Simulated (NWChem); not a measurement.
```json
[
 {"": "A", "SMILES": "[Cl][K]", "formula": "KCl", "geometry optimised at": "PBE0/def2-SVP"},
 {"": "B", "SMILES": "[F][W](=[O])([F])([F])[F]", "formula": "WOF4", "geometry optimised at": "PBE0/def2-SVP"},
 {"": "C", "SMILES": "[I][Ta]([I])([I])([I])[I]", "formula": "TaI5", "geometry optimised at": "PBE0/def2-SVP"},
 {"": "D", "SMILES": "c1cncnc1", "formula": "C4H4N2", "geometry optimised at": "PBE-D3(BJ)/def2-SVP"}
]
```

Question: Rank by dipole moment, lowest first, as NWChem gives it at B97-2/def2-SVP; def2 core potentials past Kr.

Answer: C (0.00 D), B (0.68 D), D (2.29 D), A (9.64 D)
